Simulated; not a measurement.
Results of a calculation; reference values are marked as such.
Ionisation ladder of neptunium, from Np LIV to Np LX. Each ion is in the ground configuration listed by NIST, and IE = E(next ion) - E(this ion). Code: a radial shooting solver on a logarithmic mesh with Libxc functionals. Model: scalar-relativistic Kohn-Sham, LDA (Slater exchange, Perdew-Wang correlation), spin-polarised, spherical densities, finite nucleus; open shells are filled with parallel spins first (spin-orbit coupling, left out, can overturn this in heavy ions); Fermi nuclear charge, rms radius 5.7436 fm.

species       configuration  IE, Delta-SCF (eV)  -e(HOMO) (eV)     HOMO
Np LIV             [Kr] 4d4                   ?         3120.2    4d up
Np LV              [Kr] 4d3              3230.9         3195.3    4d up
Np LVI             [Kr] 4d2              3306.6         3270.8    4d up
Np LVII            [Kr] 4d1                   ?         3346.6    4d up
Np LVIII               [Kr]                   ?         3773.3       4p
Np LIX    [Ar] 3d10 4s2 4p5              3882.5         3848.2  4p down
Np LX     [Ar] 3d10 4s2 4p4              3956.3         3922.5  4p down

Estimate the withheld Delta-SCF values.

Answer. Np LIV: 3155.6 eV (NIST 3181); Np LVII: 3382.5 eV (NIST 3413); Np LVIII: 3807.8 eV (NIST 3718).

Run times: 8 timed runs behind this took 0.14 to 2.8 s of wall time each (median 0.16 s), on one thread (processor not recorded).
